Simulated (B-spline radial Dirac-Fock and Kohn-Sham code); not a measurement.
Total conversion coefficients of Mc against transition energy

Model: a Dirac-Hartree-Slater potential of the neutral atom with a Latter tail (no hole, which puts coefficients of high multipoles low close above an edge), finite nucleus with surface currents. Program: a radial atomic solver. Subshells within 1 keV of threshold and pair formation are left out.

```csv
energy (keV),E3,E4,E5,M2,M3,M5
11,4.37e+08,3.47e+11,9.21e+13,4.24e+06,7.61e+09,1.43e+15
12.9,2.12e+08,9.11e+10,1.96e+13,3.36e+06,2.69e+09,2.79e+14
16.9,3.61e+07,9.33e+09,1.47e+12,897000,4.27e+08,1.82e+13
20,1.22e+07,2.30e+09,2.97e+11,395000,1.36e+08,3.41e+12
23.6,4.22e+06,5.91e+08,6.25e+10,177000,4.48e+07,6.70e+11
50,91900,2.09e+06,6.95e+07,15400,826000,7.59e+08
65.5,20400,346000,7.31e+06,4510,151000,7.68e+07
67.5,17300,285000,5.74e+06,3940,126000,5.98e+07
100,2040,24200,288000,697,11800,2.45e+06
132,473,4550,40900,215,2400,283000
169,134,1080,7870,78.8,627,44600
173,119,947,6760,71.7,554,37600
200,57.8,418,2670,40.6,261,13300
350,4.43,21.6,93.6,11.8,26.1,331
355,4.17,20.1,86.4,11.3,24.8,304
499,1.11,4.12,14.0,4.00,7.38,46.1
500,1.10,4.08,13.9,3.98,7.33,45.6
556,0.757,2.60,8.22,2.91,5.15,26.9
614,0.545,1.74,5.14,2.19,3.73,16.9
698,0.366,1.06,2.88,1.52,2.49,9.51
1000,0.137,0.316,0.686,0.568,0.855,2.28
1050,0.121,0.273,0.577,0.498,0.744,1.92
1130,0.101,0.221,0.448,0.410,0.606,1.48
1320,0.0708,0.144,0.271,0.274,0.396,0.878
1540,0.0503,0.0967,0.171,0.184,0.263,0.539
2000,0.0290,0.0519,0.0847,0.0947,0.134,0.250
```

Task: How fast do they fall between 1320 and 2000 keV?

Result: As powers of the energy: E3 E^-2.14, E4 E^-2.45, E5 E^-2.80, M2 E^-2.55, M3 E^-2.61, M5 E^-3.03. Within one type (E or M) the higher multipoles fall faster.

Values without a named source are computed, but for edge energies of neutral atoms, which are taken from tables.
